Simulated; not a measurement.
Ideal-gas functions of `OBOBF` at 500 K and 1 bar, from a frequency run at PBE0-D4/def2-TZVP.

Molar mass 75.64 g/mol, point group C1 (symmetry number 1), electronic degeneracy 1, moments of inertia 45.538, 143.99, 176.83 u Å². Harmonic wavenumbers (cm⁻¹, unscaled): 60, 132, 159, 490, 569, 622, 914, 922, 927, 1031, 1109, 1172, 1257, 1434, 1471, 2625, 2667, 3908.

Use S(trans) = R[1.5 ln M + 2.5 ln T − 1.1517]; rotational temperatures θ = 24.2544 K / I; S(rot) = R[ln(√π/σ · √(T³/θAθBθC)) + 1.5]; for each mode x = 1.438777 ν̃/T, S = R[x/(eˣ − 1) − ln(1 − e⁻ˣ)] and H = RT x/(eˣ − 1); 1 cm⁻¹ = 0.0119627 kJ/mol; R = 8.31446 J/(mol·K).

Question: By hand: the entropy, in J/(mol·K).

Answer: Translation 173.6. Rotation: θ = 0.5326, 0.1684, 0.1372 K, giving 113.0. Vibration, mode by mode: 22.93, 16.41, 14.89, 6.11, 5.09, 4.50, 2.32, 2.28, 2.25, 1.78, 1.49, 1.29, 1.06, 0.70, 0.64, 0.04, 0.03, 0.00, in all 83.8. Electronic 0.0. Sum 370.4 J/(mol·K).

Question: By hand: H − E and G − E in kJ/mol, counted from the electronic energy.

Answer: Zero-point energy ½ × 21469 × 0.0119627 = 128.4; thermal vibration 20.8; translation, rotation and pV give 4 RT = 16.6. H − E = 165.8 kJ/mol, and G − E = 165.8 − 500 × 370.4/1000 = -19.4 kJ/mol.

Vibration gives 23 % of the entropy, 39.3 J/(mol·K) of it from the modes under 150 cm⁻¹: soft modes count most, and the harmonic formula is weakest for them. The sum counts one conformer and one mirror image; others add a mixing term.

Wall-clock times of runs on this molecule (8 atoms): PBE0-D4/def2-TZVP relaxation, 32 s; PBE0-D4/def2-TZVP vibrational analysis, 83 s. They ran on 2 threads of Arm Neoverse V2. The hosts were shared, so the times are rough. The program was a development build.
